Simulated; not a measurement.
Ne4+, configuration [He] 2s1.5 2p2.5 (fractional occupations, a model configuration).

Calculated with a radial shooting solver on a logarithmic mesh with Libxc functionals: non-relativistic Kohn-Sham, r2SCAN, spin-polarised, spherical densities, point nucleus; open shells are filled with parallel spins first; meta-GGA in the generalised Kohn-Sham scheme.

Energy parts (eV):
total: -3277.411
kinetic: 3273.551
electron-nucleus: -7261.630
Hartree: 977.956
exchange-correlation: -267.288

Orbitals (lengths in bohr, moments of r in powers of bohr; <r^-3> diverges for s and p1/2; r(max) is where P^2 peaks):
1s up: occ. 1; eigenvalue (eV) -958.6166; r(max) 0.1029
1s down: occ. 1; eigenvalue (eV) -953.4458; r(max) 0.1027
2s up: occ. 1; eigenvalue (eV) -136.7355; r(max) 0.6281
2s down: occ. 0.5; eigenvalue (eV) -122.7290; r(max) 0.6442
2p up: occ. 2.5; eigenvalue (eV) -113.7560; r(max) 0.5381; <r^-3> 18.56
2p down: occ. 0; eigenvalue (eV) -98.7687; r(max) 0.5575; <r^-3> 17.21

The highest occupied level is 2p up at -113.76 eV. Summed over all electrons, <r^2> = 2.611 bohr^2, which gives a Langevin (diamagnetic) susceptibility term of -2.07 x 10^-6 cm^3/mol. The electron density at the nucleus is 623.4 e/bohr^3. The density falls to 0.001 e/bohr^3 at r = 1.99 bohr.

Run time: the calculation behind this took 0.1 s (wall time) on one thread (processor not recorded).
